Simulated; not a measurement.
Results of a calculation; reference values are marked as such.
The einsteinium anion Es- inside a hard spherical wall (all orbitals vanish at R), configuration held at [Rn] 5f12 7s2 and not refilled when levels cross. Level of theory: scalar-relativistic Kohn-Sham, PBE, spin-polarised, spherical densities, finite nucleus; open shells are filled with parallel spins first (spin-orbit coupling, left out, can overturn this in heavy ions); Fermi nuclear charge, rms radius 5.85 fm (estimated from 0.836 A^(1/3) + 0.57 fm) (a radial shooting solver on a logarithmic mesh with Libxc functionals). Eigenvalues in eV for spin up, with the zero of energy where the potential of the charges vanishes at infinity; a dash marks a level that is unbound or too diffuse for the functional's potential to be trusted. A positive occupied level is held by the wall or, in an anion where self-interaction has pushed it up, behind a barrier. The pressure on the wall is -dE/dV.

R (bohr)	E (hartree)	kinetic (hartree)	e(6s)	e(6p)	e(7s)	e(7p, empty)	e(5f)	e(6d, empty)	pressure (GPa)
15	-33794.5394	41066.391	-50.905	-17.916	0.549	-	2.557	-	0.0257
12	-33794.5308	41066.368	-49.867	-16.960	1.041	-	3.600	-	0.0663
8	-33794.4796	41066.546	-47.737	-14.905	2.636	5.797	5.706	6.505	1.21
5	-33794.0946	41067.916	-42.596	-10.121	9.487	17.353	10.863	12.996	35.2
4	-33793.3735	41070.723	-37.658	-5.637	19.102	32.410	16.058	19.710	189
3.5	-33792.4106	41074.614	-32.935	-1.140	29.998	48.274	21.247	26.462	531
3	-33790.1972	41083.454	-24.791	7.288	51.589	77.604	30.523	38.915	1750
2	-33766.6655	41168.455	27.234	71.281	214.32	274.85	86.138	128.78	36300
1.5	-33696.6011	41403.729	149.31	227.38	554.92	660.29	184.44	325.95	291000

Cost: 9 timed runs behind this took 0.32 to 4.6 s of wall time each (median 0.39 s), on one thread (processor not recorded).
